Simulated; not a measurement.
`F[Si](F)(Cl)[SiH2]Cl` + `CC(=O)O` → `CC(=O)O[SiH2]Cl` + `F[SiH](F)Cl`  (cleavage of the Si–Si bond)

Isolated molecules relaxed with PBE0-D4/def2-TZVP; ΔE leaves out vibrations. CCSD(T)/CBS is the MP2 limit (def2-TZVPP, def2-QZVPP) plus CCSD(T) − MP2 in def2-TZVPP, frozen cores. Functionals use def2-TZVPP. B3LYP here is the variant with VWN-RPA as its local correlation; programs differ in this. Each species was taken in one conformer, which may not be the lowest.

```tsv
level	ΔE (kJ/mol)
B3LYP-D4	-94.1
CCSD/def2-SVP	-101.5
MP2/def2-TZVPP	-113.6
SCS-MP2/def2-QZVPP	-114.4
```

Problem. What does CCSD(T)/CBS give? (An estimate is asked.)

Solution. The program gave: -104.6 kJ/mol. The listed levels differ from it by 10.5, 3.1, -9.0, -9.8 kJ/mol.

Problem. What do rigid-rotor, harmonic-oscillator terms from PBE0-D4/def2-TZVP frequencies (298.15 K, 1 bar) make of the CCSD(T)/CBS value? (Estimate.)

Solution. The program gave: ΔZPE = -4.2 kJ/mol, ΔH = -110.6 kJ/mol, ΔS = -15 J/(mol·K), ΔG = -106.1 kJ/mol. Modes under 50 cm⁻¹ make the entropy rough.

Largest T1 diagnostic among the species: 0.015.

From BLYP to BHLYP (50 % exact exchange), in def2-TZVPP and without D4, ΔE moves by −18.5 kJ/mol. In def2-TZVPP, CCSD(T) changes the Hartree–Fock value by +13.3 kJ/mol (the triples alone add +1.6 kJ/mol) and MP2 changes it by +6.4 kJ/mol.

CCSD(T)/CBS has its own doubt, a few kJ/mol and more with outer-core shells, so smaller differences from it don't rank the levels.

Wall times of runs on species here (5 to 11 atoms): CCSD(T)/def2-SVP single point (4 runs), 1.3 to 9 s each; B3LYP-D4/def2-TZVPP single point (4 runs), 1.5 to 6.5 s each; PBE0-D4/def2-TZVP relaxation (4 runs), 22 to 44 s each; CCSD(T)/def2-TZVPP single point (4 runs), 15 s to 5.4 min each. They ran on 2 to 4 threads of Arm Neoverse V2 (where recorded). Some hosts were shared, and the program was a development build.
